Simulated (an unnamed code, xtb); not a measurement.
**Relative energy of two structures of CGaMgN**

Structure I: a singlet given by its coordinates. Structure II: a singlet given by its coordinates. Both are isolated molecules in the gas phase, relaxed with B3LYP/6-31G*.

I (Å):

```yaml
atoms:
  - { symbol: C, position_ang: [-0.1006, 0.4405, 0.9068] }
  - { symbol: Ga, position_ang: [0.2949, -1.3935, -0.0869] }
  - { symbol: Mg, position_ang: [-1.0982, 0.4019, -2.1092] }
  - { symbol: N, position_ang: [-0.3031, 1.4383, 1.4854] }
```

Close contacts (Å): C1–Ga2 2.12, C1–N4 1.17, Ga2–Mg3 3.04.

II (Å):

```yaml
atoms:
  - { symbol: C, position_ang: [0.6872, -0.0531, 0.2283] }
  - { symbol: Ga, position_ang: [2.6241, -1.2152, -0.1691] }
  - { symbol: Mg, position_ang: [0.3060, -3.0319, 0.2632] }
  - { symbol: N, position_ang: [-0.1650, -0.8598, 0.3853] }
```

Close contacts (Å): C1–Ga2 2.29, C1–N4 1.18, Ga2–Mg3 2.98, Mg3–N4 2.23.

Question: Estimate E(II) − E(I) at the level CCSD(T)/def2-TZVPP.

Answer: Too close to call at this level: CCSD(T)/def2-TZVPP gives E(II) − E(I) = −0.33 kJ/mol.

Level by level:

| level | geometry | E(II) − E(I) (kJ/mol) | departure from the last row (kJ/mol) | job, with rough time for the two |
| --- | --- | --- | --- | --- |
| B3LYP/6-31G* | B3LYP/6-31G* | −4.37 | −4.03 | optimisation, 59 s |
| HF/def2-TZVPP | B3LYP/6-31G* | +15.41 | +15.74 | part of the CCSD(T) run |
| MP2/def2-TZVPP | B3LYP/6-31G* | +3.38 | +3.71 | part of the CCSD(T) run |
| CCSD(T)/def2-TZVPP | B3LYP/6-31G* | −0.33 |  | single point, 2.6 min |

The largest departure from CCSD(T)/def2-TZVPP is that of HF/def2-TZVPP, 15.74 kJ/mol. Levels run at GFN2-xTB geometries aren't shown.

With harmonic frequencies from B3LYP/6-31G* (ideal gas, rigid rotor, one conformer each, 298.15 K, 1 atm): on the last row, ΔE + ΔZPE = −0.11 kJ/mol. A mode under 50 cm⁻¹ makes harmonic enthalpies and free energies unreliable, so none is given.

The correlated steps freeze 12 core orbitals; the filled d shell of Ga is correlated; the last core shell of Mg is correlated, in a basis made for valence electrons. Codes used: unnamed code; the last row on 1 thread of Arm Neoverse V1 on a shared host.

Run times: 12 timed runs behind this (inputs of 4 atoms), on one thread of Arm Neoverse V1. The machines were shared with other jobs. The unnamed code was a development build.
